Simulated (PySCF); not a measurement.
C5H9NO (SMILES CN1CCCC1=O), singlet, at a GFN2-xTB geometry. Base run: PySCF with DF-CAMB3LYP/def2-SV(P).

Here is a job for PySCF.
```python
from pyscf import gto, scf, dft

mol = gto.M(
    atom='''
C     2.107180   -0.105670    0.050773
N     0.692705    0.089059   -0.093321
C     0.149971    0.980337   -1.089728
C    -1.327529    1.098491   -0.698834
C    -1.602510   -0.196793    0.063249
C    -0.235410   -0.624307    0.579633
O    -0.002578   -1.456745    1.426920
H     2.598065    0.831780    0.323616
H     2.545651   -0.478338   -0.879293
H     2.258991   -0.839120    0.841187
H     0.270135    0.549606   -2.093712
H     0.670244    1.942236   -1.066160
H    -1.468409    1.955254   -0.039294
H    -1.971587    1.223546   -1.566887
H    -2.308870   -0.081116    0.882469
H    -1.972743   -0.985648   -0.594598
''',
    basis='def2-sv(p)',
    charge=0,
    spin=0,
    verbose=4,
)

mf = dft.RKS(mol)
mf.xc = 'camb3lyp'
mf = mf.density_fit(auxbasis='def2-universal-jkfit')
mf.kernel()
```

The base run was repeated with changes; each row names its change, and settings that it needs were set with it.

| change | ΔE vs base (mEh) | SCF cycles | outcome |
|---|---|---|---|
| base | 0.000 | 11 | converged |
| init_guess = 1e | 0.000 | 17 | converged |
| init_guess = mod_huckel | 0.000 | 12 | converged |
| conv_tol = 1e-11 | 0.000 | 12 | converged |
| solver = newton | 0.000 | - | converged |
| conv_tol_grad = 1e-3 | 0.000 | 11 | converged |
| conv_tol = 1e-4 | 0.005 | 6 | converged |
| damp = 0.5; diis_start_cycle = 5 | 0.000 | 12 | converged |
| diis_space = 20 | 0.000 | 11 | converged |
| diis = off; damp = 0.6 (with mf.diis_start_cycle = 200; with mf.max_cycle = 150) | 0.000 | 24 | converged |
| solver = newton; init_guess = 1e | 0.000 | - | converged |
| diis = off (with mf.max_cycle = 100) | - | 100 | not converged |
| diis_space = 4 | 0.000 | 13 | converged |
